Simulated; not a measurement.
Values are calculated unless marked as measured or tabulated.
Species: F I. Configuration: [He] 2s2 2p5.

Level of theory: non-relativistic Kohn-Sham, SCAN, spin-polarised, spherical densities, point nucleus; open shells are filled with parallel spins first; meta-GGA in the generalised Kohn-Sham scheme (a radial shooting solver on a logarithmic mesh with Libxc functionals).

Energy parts (eV):
| part | energy |
|---|---|
| total | -2713.435 |
| kinetic | 2706.638 |
| electron-nucleus | -6494.082 |
| Hartree | 1354.051 |
| exchange-correlation | -280.042 |

Orbitals (lengths in bohr, moments of r in powers of bohr; r(90%) holds 90 % of the orbital's charge):
[
 {"orbital": "1s up", "occ.": "1", "eigenvalue (eV)": "-669.2767", "<1/r>": "8.612", "r(90%)": "0.316", "<r^2>": "0.04208"},
 {"orbital": "1s down", "occ.": "1", "eigenvalue (eV)": "-668.2741", "<1/r>": "8.622", "r(90%)": "0.315", "<r^2>": "0.04190"},
 {"orbital": "2s up", "occ.": "1", "eigenvalue (eV)": "-32.5812", "<1/r>": "1.470", "r(90%)": "1.60", "<r^2>": "1.205"},
 {"orbital": "2s down", "occ.": "1", "eigenvalue (eV)": "-30.3912", "<1/r>": "1.445", "r(90%)": "1.63", "<r^2>": "1.247"},
 {"orbital": "2p up", "occ.": "3", "eigenvalue (eV)": "-12.5988", "<1/r>": "1.290", "r(90%)": "1.88", "<r^2>": "1.529"},
 {"orbital": "2p down", "occ.": "2", "eigenvalue (eV)": "-10.3606", "<1/r>": "1.249", "r(90%)": "1.99", "<r^2>": "1.700"}
]

The highest occupied level is 2p down at -10.361 eV. Spin moment in Bohr magnetons: 1. For comparison, the ionisation energy in NIST's Atomic Spectra Database is 17.423 eV (measured). In exact Kohn-Sham theory the highest level is minus the ionisation energy, but local and semilocal functionals leave it too shallow, through self-interaction and a potential that decays too fast; potentials with the right tail come closer. Summed over all electrons, <r^2> = 10.52 bohr^2, which gives a Langevin (diamagnetic) susceptibility term of -8.34 x 10^-6 cm^3/mol. The electron density at the nucleus is 449.1 e/bohr^3. The spin density at the nucleus is 0.0344 e/bohr^3 (1s -0.4468, 2s 0.4812), a Fermi contact field of 1.81 T.

Run time: the calculation behind this took 0.09 s (wall time) on one thread (processor not recorded).
